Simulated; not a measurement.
Program: an electronic-structure code. Geometries: PBE0-D4/def2-TZVP. ΔE: electronic, gas phase. CBS: MP2 limit from def2 TZ/QZ plus the TZ coupled-cluster correction, frozen cores. This one scheme is used for every species. DFT in def2-TZVPP. B3LYP here is the variant with VWN-RPA as its local correlation; programs differ in this. One conformer a species, not always the lowest.

Consider the cleavage of the Si–Si bond: `O[SiH2][SiH]([SiH3])Cl` + `C=N` → `C=N[SiH]([SiH3])Cl` + `O[SiH3]`.

```
        level  ΔE (kJ/mol)
        B3LYP        -54.0
MP2/CBS(def2)        -60.3
```

(1) What does CCSD(T)/CBS give? (Estimate.)

Largest T1 diagnostic among the species: 0.013.

## Answers

(1) Computed: -50.3 kJ/mol. The listed levels differ from it by -3.7, -10.0 kJ/mol.

In def2-TZVPP, CCSD(T) changes the Hartree–Fock value by +16.9 kJ/mol (the triples alone add +1.4 kJ/mol) and MP2 changes it by +7.0 kJ/mol. From PBE to PBE0 (25 % exact exchange), in def2-TZVPP and without D4, ΔE moves by −4.2 kJ/mol.

CCSD(T)/CBS has its own doubt, a few kJ/mol and more with outer-core shells, so smaller differences from it don't rank the levels.

Wall-clock times of runs on species here (5 to 12 atoms): PBE0-D4/def2-TZVPP single point (4 runs), 0.8 to 4.6 s each; CCSD(T)/def2-TZVPP single point (4 runs), 2.5 s to 4.1 min each. They ran on 2 to 4 threads of Arm Neoverse V1 or Arm Neoverse V2 (where recorded). Some hosts were shared, so the times are rough. The program was a development build.
